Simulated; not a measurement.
Ga(H)(OH)2(NH3) (GaH6NO2), SMILES N.[OH][GaH][OH] (of its parts, which are bonded in the computed structure), neutral, multiplicity 1.

Geometry: TPSSh-D3(BJ)/def2-SVP. The structure was generated by enumeration; whether it is a known compound was not checked. One conformer was computed; it need not be the lowest.

Two levels are set side by side: PBE/def2-SVPD and CAM-B3LYP/def2-SVPD. Energy differences of separate SCF runs at the same geometry; the states with an electron removed or added have multiplicity 2 and 2. Differences are taken from unrounded values.

```
quantity                           CAM-B3LYP
---------------------------------  ---------
vertical ionisation energy (eV)        10.13
vertical singlet–triplet gap (eV)       6.48
```

Problem. What does PBE give, and how far is it from CAM-B3LYP? (The exact figures need the calculation; the answer reports its results.)

Solution. 
| quantity | PBE | PBE minus CAM-B3LYP |
|---|---|---|
| vertical ionisation energy (eV) | 9.28 | -0.85 |
| vertical singlet–triplet gap (eV) | 5.52 | -0.96 |
